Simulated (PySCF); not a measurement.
C₄H₁₇N₃Si₃.
SMILES with atom numbers: `[CH3:1][CH:2]([CH3:3])[Si@@H:4]1[NH:5][SiH2:6][NH:7][Si@@H:8]([CH3:9])[NH:10]1` (hydrogens: H11, H12, H13 on C1; H14 on C2; H15, H16, H17 on C3; H18 on Si4; H19 on N5; H20, H21 on Si6; H22 on N7; H23 on Si8; H24, H25, H26 on C9; H27 on N10)

Computed with PBE0-D3(BJ)/def2-SVP geometry optimisation, gas phase (PySCF 2.14.0).

**Question.** Give the optimised bond lengths and angles.

**Answer.** 
| bond | length (bohr) | order |
| --- | --- | --- |
| C1–C2 | 2.886 | single |
| C2–C3 | 2.888 | single |
| C2–Si4 | 3.567 | single |
| Si4–N5 | 3.303 | single |
| N5–Si6 | 3.292 | single |
| Si6–N7 | 3.275 | single |
| N7–Si8 | 3.307 | single |
| Si8–C9 | 3.535 | single |
| Si8–N10 | 3.304 | single |
| Si4–N10 | 3.286 | single |
| C1–H11, C1–H12, C1–H13 | 2.083 | single |
| C2–H14 | 2.094 | single |
| C3–H15, C3–H16, C3–H17 | 2.084 | single |
| Si4–H18 | 2.839 | single |
| N5–H19 | 1.921 | single |
| Si6–H20 | 2.835 | single |
| Si6–H21 | 2.832 | single |
| N7–H22 | 1.918 | single |
| Si8–H23 | 2.823 | single |
| C9–H24, C9–H25, C9–H26 | 2.081 | single |
| N10–H27 | 1.918 | single |

Bonds in one row agree within 0.02 bohr and their mean is given. Orders are formal, as drawn. A selection of angles:
| angle | degrees |
| --- | --- |
| C2–C1–H11 | 110.7 |
| H11–C1–H12 | 107.5 |
| C1–C2–C3 | 111.8 |
| C1–C2–Si4 | 111.5 |
| C1–C2–H14 | 109.1 |
| C3–C2–Si4 | 109.9 |
| C3–C2–H14 | 108.2 |
| Si4–C2–H14 | 106.2 |
| C2–C3–H15 | 111.5 |
| H15–C3–H16 | 107.5 |
| C2–Si4–N5 | 108.3 |
| C2–Si4–N10 | 113.7 |
| C2–Si4–H18 | 107.7 |
| N5–Si4–N10 | 104.3 |
| N5–Si4–H18 | 114.3 |
| N10–Si4–H18 | 108.6 |
| Si4–N5–Si6 | 130.0 |
| Si4–N5–H19 | 115.2 |
| Si6–N5–H19 | 114.8 |
| N5–Si6–N7 | 105.2 |
| N5–Si6–H20 | 115.4 |
| N5–Si6–H21 | 105.9 |
| N7–Si6–H20 | 108.5 |
| N7–Si6–H21 | 115.6 |
| H20–Si6–H21 | 106.5 |
| Si6–N7–Si8 | 121.7 |
| Si6–N7–H22 | 118.3 |
| Si8–N7–H22 | 117.2 |
| N7–Si8–C9 | 109.2 |
| N7–Si8–N10 | 109.7 |
| N7–Si8–H23 | 109.2 |
| C9–Si8–N10 | 109.1 |
| C9–Si8–H23 | 110.4 |
| N10–Si8–H23 | 109.3 |
| Si8–C9–H24 | 110.8 |
| H24–C9–H25 | 108.1 |
| Si8–N10–H27 | 117.3 |
| Si4–N10–Si8 | 122.2 |
| Si4–N10–H27 | 118.5 |

Dihedral angles: C1–C2–Si4–N5 55° (synclinal); C2–Si4–N5–Si6 -159° (antiperiplanar); Si4–N5–Si6–N7 40° (synclinal); N5–Si6–N7–Si8 7° (synperiplanar); Si6–N7–Si8–C9 -164° (antiperiplanar); N7–Si8–N10–Si4 46° (synclinal); C2–Si4–N10–Si8 108° (anticlinal).

N5 (nitrogen bridging silicon atoms) is planar (angles 130.0°, 115.2° and 114.8°, sum 360.0°, 0.02 Å off the plane of its three neighbours). N7 (nitrogen bridging silicon atoms) is almost planar (angles 121.7°, 118.3° and 117.2°, sum 357.3°, 0.14 Å off the plane of its three neighbours). N10 (nitrogen bridging silicon atoms) is almost planar (angles 122.2°, 118.5° and 117.3°, sum 358.1°, 0.11 Å off the plane of its three neighbours). The 6-membered ring Si4–N5–Si6–N7–Si8–N10 has internal angles of 104.3° to 130.0° (sum 693°, against 720° for a flat polygon); it is puckered, 0.25 Å rms from its mean plane, widest ring torsion 46°. Si4 (SiH silicon) is distorted tetrahedral (angles from 104.3° to 114.3°). Si6 (SiH2 silicon) is distorted tetrahedral (angles from 105.2° to 115.6°). Si8 (SiH silicon) is tetrahedral (angles from 109.1° to 110.4°).

Point group: C1 (no symmetry element, even within 0.4 Å). No PBE0-D3(BJ)/def2-SVP frequencies stand behind this structure, so it isn't proved a minimum. One conformer, not necessarily the lowest.

Hardware: Intel Xeon at 2.50 GHz, one thread, no GPU, shared host. Cost: 28 min of wall time, 1.1 GiB resident at most. This is the geometry optimisation.
